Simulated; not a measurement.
Calculated with an electronic-structure code (gas phase, PBE0-D4/def2-TZVP geometries, no zero-point term in ΔE). CCSD(T)/CBS adds triple-zeta CCSD(T) − MP2 to the extrapolated MP2 energy (def2 sets, frozen cores). This one scheme is used for every species. DFT in def2-TZVPP. One conformer a species, not always the lowest.

`BO[Si](C)(O)O` + `C[SiH](O)O` → `C[SiH](O)O[Si](C)(O)O` + `BO`  (ligand exchange at the Si–O bond)

```
         level  ΔE (kJ/mol)
        PBE-D4        -24.7
        B2PLYP        -22.4
        r2SCAN        -22.5
MP2/def2-TZVPP        -24.2
```

(1) What does CCSD(T)/CBS give? (Estimate.)

Largest T1 diagnostic among the species: 0.014.

Answers

(1) The program gave: -24.4 kJ/mol. The listed levels differ from it by -0.3, 2.0, 1.9, 0.2 kJ/mol.

The D4 term adds −5.6 kJ/mol with B3LYP and −3.9 kJ/mol with PBE0; it sums over pairs of atoms, weighted by their polarisabilities, and B3LYP, whose exchange is more repulsive, gets the larger term.

B3LYP here is the variant with VWN-RPA as its local correlation; programs differ in this.

CCSD(T)/CBS has its own doubt, a few kJ/mol and more with outer-core shells, so smaller differences from it don't rank the levels.

Wall times of runs on species here: PBE0-D4/def2-TZVP vibrational analysis (2 runs), 13 s to 1.9 min each. They ran on 2 threads (processor not recorded). Development build of the program.
